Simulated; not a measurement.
Input:

Input:
```yaml
crystal:
  periodic: [false, false, false]
  atoms:
    - {symbol: F, position_ang: [1.34890204, 0.41912652, -0.79375472]}
    - {symbol: C, position_ang: [0.37436218, 0.07369748, 0.08190089]}
    - {symbol: F, position_ang: [0.99190072, -0.07109754, 1.27919053]}
    - {symbol: C, position_ang: [-0.88901082, 0.92750623, 0.06623804]}
    - {symbol: C, position_ang: [-1.56896671, -0.38367707, -0.36094099]}
    - {symbol: O, position_ang: [-0.28397136, -1.08163743, -0.30469827]}
    - {symbol: H, position_ang: [-0.87414125, 1.72035656, -0.67576421]}
    - {symbol: H, position_ang: [-1.16986936, 1.31427114, 1.04139520]}
    - {symbol: H, position_ang: [-1.97677581, -0.40610795, -1.37002631]}
    - {symbol: H, position_ang: [-2.27297553, -0.81284099, 0.34987157]}
basis:
  gaussian:
    orbitals: aug-cc-pVTZ
hamiltonian:
  xc: hf
total_charge: 1
magnetization: {spin_polarized: true, initial_magnetization: 1}
```

**Question.** Which total energy does the run end on?

**Answer.** -389.42436 Eh (HF/aug-cc-pVTZ). The basis has 368 functions.

This state (charge 1, doublet) is run at the relaxed geometry of the species with charge 0 and multiplicity 1.
